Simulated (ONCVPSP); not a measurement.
Hardness and transferability of assorted potentials

Generated with ld1.x 7.5 (TM, RRKJ, ultrasoft, PAW), atompaw 4.2 or ONCVPSP 4.0.1. The cutoff is in Ry: for ld1.x and atompaw files where the sum of valence levels is converged to 10 mRy in a Bessel basis, for ONCV files where the hardest occupied wave has 1 mHa per electron of residual kinetic energy. The error is the largest all-electron minus pseudo excitation energy over each file’s own test configurations (ionisations up to +4, promotions, holes and added fractions of an electron), all of which were solved. The labels leave out finer settings (local radius, basis sizes, second energies), which also bear on the numbers. Spin-polarised tests are not counted. The rows are a selection from randomly drawn settings: files with unsolved tests, undetermined cutoffs or missed reference levels are left out.

A true bound ghost makes a file unfit for plane-wave use even where its test errors are small: the radial tests pick states by their node count and pass the ghost by.

| element | potential | cutoff (Ry) | largest error (meV) | bound ghosts |
| --- | --- | --- | --- | --- |
| Sc | ONCV, PBEsol, scalar-relativistic, rc 1.70/1.40/2.30/2.30 (spdf), local smoothed, core correction no, reference 3s2 3p6 3d1 4s1, qcut 5.9/12.2/6.9/4.2, projectors 2/1/2/2 | 58 | +215 | f |
| As | ONCV, BLYP, non-relativistic, rc 0.90/0.85/0.85 (spd), local d, core correction yes, reference 3s2 3p6 3d10 4s2 4p2, qcut 10.9/17.1/19.4, projectors 2/2/0 | 308 | +0.4 | none |
| I | ONCV, revPBE, non-relativistic, rc 1.40/1.10/1.30 (spd), local smoothed, core correction yes, reference 4s2 4p6 4d10 5s2 5p5, qcut 7.3/14.9/9.6, projectors 2/2/2 | 137 | +2.9 | none |
| Ba | ONCV, PBE, scalar-relativistic, rc 2.70/2.00/2.00 (spd), local d, core correction yes, reference 5s2 5p6 6s1.5, qcut 4.7/3.4/5.3, projectors 2/1/0 | 37 | +43 | none |
| Pm | ONCV, PBE, scalar-relativistic, rc 2.20/2.50/2.20 (spd), local d, core correction yes, reference 5s2 5p6 5d1.5 6s1.5, qcut 7.1/4.8/4.4, projectors 2/2/0 | 29 | -263 | none |
| Pu | ONCV, PBEsol, scalar-relativistic, rc 2.45/3.50/3.50/1.85 (spdf), local smoothed, core correction no, reference 5f6 6s2 6p6 7s1.75 7p0.25, qcut 4/3.2/3.1/7.8, projectors 2/2/3/2 | 55 | +132 | d |

**Question.** Fill in the row for Sc: ONCV, PBE, scalar-relativistic, rc 1.50/1.70/2.30 (spd), local smoothed, core correction yes, reference 3s2 3p6 3d1 4s1, qcut 8.1/8.4/6.6, projectors 2/2/2.

**Answer.** cutoff 52 Ry, largest error +242 meV, bound ghosts: none.

**Question.** Fill in the row for Li: ONCV, PW91, non-relativistic, rc 1.15/1.00 (sp), local smoothed, core correction no, reference 1s2 2s1, qcut 11.3/9.2, projectors 2/2.

**Answer.** cutoff 85 Ry, largest error +792 meV, bound ghosts: none.

**Question.** Fill in the row for Xe: ONCV, PW91, fully relativistic, rc 1.25/1.10/1.25/1.30 (spdf), local smoothed, core correction no, reference 4s2 4p6 4d10 5s2 5p6, qcut 12.3/13.5/12.6/8.9, projectors 2/2/2/2.

**Answer.** cutoff 123 Ry, largest error +5.6 meV, bound ghosts: none.

Time and hardware: 9 timed runs behind this took 1.9 to 6.8 s of wall time each (median 3.7 s), on one thread (processor not recorded).
